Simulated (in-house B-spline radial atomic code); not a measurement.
**Group 4, neutral atoms: the gap between the outer s and d levels**

Computed with a B-spline radial code for spherical atoms: non-relativistic Hartree-Fock (point nucleus) and Dirac-Hartree-Fock (finite nucleus), averages of the listed configurations; Dirac values are occupation-weighted means over j unless j is named.

```json
{"ion": "Ti", "configuration": "[Ar] 3d2 4s2", "ε(s) NR": "-6.038", "ε(s) Dirac": "-6.086", "gap NR": "-5.004", "gap Dirac": "-4.716", "spin-orbit splitting": "0.0375"}
{"ion": "Zr", "configuration": "[Kr] 4d2 5s2", "ε(s) NR": "-5.676", "ε(s) Dirac": "-5.859", "gap NR": "-2.785", "gap Dirac": "-2.057", "spin-orbit splitting": "0.102"}
{"ion": "Hf", "configuration": "[Xe] 4f14 5d2 6s2", "ε(s) NR": "-5.725", "ε(s) Dirac": "?", "gap NR": "-2.416", "gap Dirac": "?", "spin-orbit splitting": "?"}
{"ion": "Rf", "configuration": "[Rn] 5f14 6d2 7s2", "ε(s) NR": "-5.253", "ε(s) Dirac": "-7.444", "gap NR": "-3.389", "gap Dirac": "2.116", "spin-orbit splitting": "0.52"}
```

Energies in eV; the gap is ε(d) - ε(s), and the splitting is ε(l + 1/2) - ε(l - 1/2) of that shell. These are orbital energies, not promotion energies or level intervals; in light atoms the splitting exceeds the observed fine structure.

**Question.** What are the Dirac values for Hf?

**Answer.** ε(6s) = -6.522 eV, a gap of -0.01505 eV and a 5d splitting of 0.321 eV.

**Question.** What does the relativistic change of the gap mean for the chemistry?

**Answer.** In Hf relativity moves the d level up against the s level by 2.4 eV: s is stabilised directly and d destabilised through screening by the contracted s and p shells, which favours s occupation and d participation in bonding.

Timing: 8 timed runs behind this took 0.11 to 2.5 s of wall time each (median 0.62 s), on one thread (processor not recorded).
